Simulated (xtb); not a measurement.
C$_{4}$H$_{9}$NaO, triplet, at the geometry of the source list (GFN-xTB shapes and energies of metal compounds can be far from the true ones) (a higher spin typed on purpose: for a closed-shell molecule this is an excited state). Base run: GFN1-xTB run with xtb.

xtb was given this input:
```
$ xtb mol.xyz --gfn 1 --chrg 0 --uhf 2 --json

# file mol.xyz
15

Na     1.75540000     2.12710000     1.42110000
O      0.33980000     0.98330000     1.23090000
C     -0.00320000     0.13190000     0.22460000
C      1.09250000    -0.92960000    -0.01160000
C     -1.31440000    -0.60360000     0.59010000
C     -0.23230000     0.89090000    -1.10010000
H      0.79550000    -1.64270000    -0.77630000
H      1.27870000    -1.46100000     0.91880000
H      2.01770000    -0.43470000    -0.32360000
H     -1.16720000    -1.15260000     1.51560000
H     -1.61260000    -1.29120000    -0.19690000
H     -2.09990000     0.12920000     0.74920000
H      0.69920000     1.37720000    -1.40690000
H     -0.98950000     1.65590000    -0.94480000
H     -0.55990000     0.22000000    -1.89000000
```

Each row names what was changed in the base input (with any setting that the change needs).

```csv
change,ΔE vs base (kcal/mol),SCF cycles,dipole (D)
base,0.000,12,4.28
charge = 0; multiplicity = 7,444.8,19,2.87
charge = 2; multiplicity = 3,609.2,13,-
charge = 0; multiplicity = 5,203.9,19,3.80
charge = 1; multiplicity = 2,158.4,10,-
charge = -1; multiplicity = 2,-198.2,10,-
charge = 1; multiplicity = 4,343.9,12,-
charge = 0; multiplicity = 1,-142.5,9,6.89
```

All states are at the same geometry, so the differences are vertical. In GFN-xTB differences between charges lack an empirical shift and aren't ionisation energies, and spin states lack spin polarisation.
